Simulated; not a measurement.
A set of 12 reactions (redistribution), with CCSD(T)/CBS values in kJ/mol:

```json
{"reaction": "`BCB(C)Cl` + `F[C@H]1[SiH2][C@@H]1Cl` → `BCB(C)F` + `Cl[C@@H]1[SiH2][C@H]1Cl`", "ΔE": "-86.2"}
{"reaction": "`C[SiH](O)Cl` + `NC[SiH3]` → `C[SiH](Cl)CN` + `O[SiH3]`", "ΔE": "10.5"}
{"reaction": "`S[Si](Cl)(Cl)Cl` + `N[SiH](F)S` → `S[Si](S)(Cl)Cl` + `N[SiH](F)Cl`", "ΔE": "-7.9"}
{"reaction": "`O[SiH2]/C=C\\[SiH](O)O` + `O[Si@H](F)C[Si@H](O)F` → `O[SiH](O)C[SiH](O)F` + `O[SiH2]/C=C\\[SiH](O)F`", "ΔE": "-15.1"}
{"reaction": "`BCB(C)Cl` + `B[SiH](N)F` → `B[SiH](B)F` + `CB(Cl)CN`", "ΔE": "192.7"}
{"reaction": "`NBO` + `NB(Cl)CO` → `NB(N)O` + `OCBCl`", "ΔE": "60.0"}
{"reaction": "`BN[SiH2]NC` + `[SiH3][GaH2]` → `CN[SiH2][GaH2]` + `BN[SiH3]`", "ΔE": "26.5"}
{"reaction": "`F[Si@@H]1O[C@H]1[SiH3]` + `CN([SiH3])[SiH2]F` → `F[SiH2]N([SiH3])[SiH3]` + `C[C@H]1O[Si@H]1F`", "ΔE": "-109.9"}
{"reaction": "`B[Si](O)(F)Cl` + `CN1[SiH2]C1F` → `C[Si](O)(F)Cl` + `BN1[SiH2]C1F`", "ΔE": "-237.8"}
{"reaction": "`[SiH2]` + `C=[C]([AlH2])SC` → `CS[SiH]` + `C=[CH][AlH2]`", "ΔE": "-160.0"}
{"reaction": "`C[N]([GeH3])[SiH2]F` + `BO[Si](O)(O)O` → `O[Si](O)(O)O[SiH2]F` + `B[N](C)[GeH3]`", "ΔE": "-72.2"}
{"reaction": "`SB[SiH2][SeH]` + `C#[C][Zr]([F])([Cl])[Cl]` → `C#CB[SiH2][SeH]` + `[F][Zr]([SH])([Cl])[Cl]`", "ΔE": "-20.8"}
```

Computed with an electronic-structure code on PBE0-D4/def2-TZVP structures; ΔE is electronic, products minus reactants. CCSD(T)/CBS adds triple-zeta CCSD(T) − MP2 to the extrapolated MP2 energy (def2 sets, frozen cores). This one scheme is used for every species. Double bonds are as drawn, so ΔE can hold a change between cis and trans. DFT in def2-TZVPP. Elements past krypton have def2 core potentials. For Ga, Ge, Se, Zr outer-core shells are correlated without core-valence functions, which leaves a few kJ/mol of doubt a bond. Scalar relativity is left out up to krypton. Each species was taken in one conformer, which may not be the lowest. Close contacts that the SMILES don't draw, and that count in the energies: Se···B 2.28 Å in `C#CB[SiH2][SeH]`.

Task: Give the mean, mean absolute and largest difference (level minus CCSD(T)/CBS, kJ/mol) for: PBE-D4, r2SCAN-D4, PBE0-D4, ωB97M-V, B2PLYP, PBE, r2SCAN, MP2/def2-TZVPP, SCS-MP2/def2-TZVPP, CCSD/def2-TZVPP, CCSD(T)/def2-TZVPP, HF/def2-QZVPP, SCS-MP2/def2-QZVPP, MP2/CBS(def2). (An estimate is asked.)

Result: The calculation gave: 
```tsv
level	mean	mean absolute	largest
PBE-D4	-0.1	7.1	-20.8
r2SCAN-D4	-1.2	3.5	-12.5
PBE0-D4	-0.4	4.4	-14.6
ωB97M-V	0.6	2.2	-5.1
B2PLYP	0.5	1.6	-4.8
PBE	0.0	7.6	-18.9
r2SCAN	-1.2	3.7	-12.2
MP2/def2-TZVPP	-0.7	3.7	12.6
SCS-MP2/def2-TZVPP	0.9	2.3	7.1
CCSD/def2-TZVPP	1.4	1.9	9.6
CCSD(T)/def2-TZVPP	0.9	1.3	3.5
HF/def2-QZVPP	3.3	6.1	42.0
SCS-MP2/def2-QZVPP	0.3	2.2	8.4
MP2/CBS(def2)	-1.6	4.3	14.3
```

The largest T1 diagnostic in the set is 0.017, for `[F][Zr]([SH])([Cl])[Cl]` (customary mark 0.02).

CCSD(T)/CBS is a level of theory with its own doubt, and the functionals carry their triple-zeta basis error, so these figures describe this set and don't rank the functionals.

Wall-clock times of runs on species here (3 to 15 atoms): PBE-D4/def2-TZVPP single point (47 runs), 0.3 to 15 s each on 2 to 4 threads, plus one NVIDIA H100 GPU for 6 of the runs; r2SCAN-D4/def2-TZVPP single point (47 runs), 0.55 to 28 s each on 2 to 4 threads, plus one NVIDIA H100 GPU for 6 of the runs; CCSD(T)/def2-QZVPP single point (4 runs), 2.1 to 23 s each on 2 threads, plus one NVIDIA H100 GPU for 3 of the runs; wB97M-V/def2-TZVPP single point (47 runs), 0.85 to 60 s each on 2 to 4 threads, plus one NVIDIA H100 GPU for 6 of the runs; PBE0-D4/def2-TZVP relaxation (47 runs), 1.3 s to 3.6 min each on 2 to 4 threads, plus one NVIDIA H100 GPU for 10 of the runs; PBE0-D4/def2-TZVP vibrational analysis (30 runs), 0.9 s to 7 min each on 2 to 4 threads, plus one NVIDIA H100 GPU for 3 of the runs. They ran on various AMD EPYC, Arm Neoverse and Intel Xeon processors (where recorded). Some hosts and some GPUs were shared with other jobs. The program was a development build.
